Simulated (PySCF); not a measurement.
# Computed data sheet: `CC#[C][GeH2][GeH2][GeH3]`

Compound: C₃H₁₀Ge₃.
Cartesian coordinates in Å at the PBE0-D3(BJ)/def2-SVP level; atoms count from 1:
```xyz
16
C3H10Ge3 angstrom
C      2.824   -1.702    0.276
C      2.023   -0.548   -0.087
C      1.360    0.427   -0.396
Ge     0.195    1.863   -0.814
Ge    -1.805    1.521    0.511
Ge    -2.406   -0.824    0.417
H      3.299   -2.148   -0.612
H      2.206   -2.478    0.754
H      3.622   -1.423    0.982
H      0.892    3.200   -0.504
H     -0.140    1.806   -2.317
H     -2.960    2.398   -0.015
H     -1.529    1.922    1.975
H     -2.546   -1.272   -1.050
H     -3.744   -1.078    1.139
H     -1.310   -1.668    1.091
```

Among its groups: alkyne.

PBE0-D3(BJ)/def2-SVP geometry optimisation, gas phase (PySCF):

- Point group: C1
- Rotational constants A, B, C: 0.988, 0.630, 0.413 GHz

From wB97X-D/def2-SVPD ground state, ΔSCF and vertical TDDFT (core frozen in the response) (PySCF):

- Dipole moment: 1.14 D
- HOMO energy: -9.02 eV
- LUMO energy: 1.34 eV
- HOMO–LUMO gap: 10.36 eV
- Lowest singlet excitation: 5.96 eV (208 nm, f = 0.002)
- Strongest line among the 10 lowest singlet transitions: S10 at 7.40 eV (168 nm, f = 0.236)
- Lowest triplet excitation (Tamm–Dancoff): 5.03 eV
- Static isotropic polarisability: 136.9 au
- Vertical ionisation energy: 9.07 eV
- Electronic spatial extent ⟨r²⟩ about the centre of nuclear charge: 2473 bohr²

From PBE0/pcSseg-1 ground state and GIAO shieldings, non-relativistic (PySCF):

- Lowest Hirshfeld atomic charge: -0.19 e on C3
- Highest Hirshfeld atomic charge: +0.26 e on Ge4
- 13C chemical shifts (computed TMS as zero) by class: 115.1 (C2), 78.8 (C3), 5.9 (C1) ppm
- 1H chemical shifts (computed TMS as zero) by class: 4.42 (H10/H11), 3.73 (H14/H15/H16), 3.58 (H12/H13), 1.93 (H7/H8/H9) ppm
- Isotropic shieldings of nuclei other than C and H, by class: 1592 (Ge4), 1653 (Ge6), 1659 (Ge5) ppm
- Mayer bond orders between heavy atoms: C1–C2 1.17, C2–C3 2.75, C3–Ge4 0.83, Ge4–Ge5 0.91, Ge5–Ge6 0.91

**B3LYP/pcJ-1 Ge:pcSseg-1 indirect spin-spin coupling, non-relativistic, gas phase; spin–dipole term left out (PySCF)**

* Largest of the computed one-bond spin–spin couplings (means over like bonds): 13C–13C +163.7 (C2–C3), 13C–1H +138.2 (C1–H7 and 2 like it), 13C–13C +72.5 (C1–C2) Hz

Monoisotopic mass from the formula: 267.8418 u.

The principal polarisabilities are 108.8, 144.5 and 157.5 au; their mean is the isotropic value. S1 lies 4.40 eV below the HOMO–LUMO gap. In atomic units the dipole is 0.45 e·bohr (1 au = 2.5417 D). The rotational constants make it an asymmetric top with κ = (2B − A − C)/(A − C) = -0.25, nearer the prolate limit (−1). With B = h/(8π²I), that is 505.379 GHz u Å² over I, the principal moments of inertia are 511.5, 802.8 and 1223.8 u Å² (most abundant isotopes). No computed singlet falls in the visible range (750 to 380 nm, 1.65 to 3.26 eV); S1 lies 2.70 eV above its blue end. The 10 singlets span 5.96 to 7.40 eV, and their oscillator strengths add up to 0.81.

 Relativistic effects, spin–orbit coupling among them, are left out although an element past zinc is present. Atoms bound to Ge lack the heavy atom's spin–orbit term in their shielding, so their NMR values are less reliable.

One conformer stands for the species.

Run times: 4 timed runs behind this (inputs of 16 atoms) took 51 s to 7.7 min of wall time each, on one thread of Arm Neoverse V2. Of these: PBE0/pcSseg-1 NMR shielding, 51 s; PBE0-D3(BJ)/def2-SVP geometry optimisation, 5.5 min; TDDFT wB97X-D/def2-SVPD, 7.7 min. This isn't a like-for-like benchmark. The hosts were shared with other jobs.
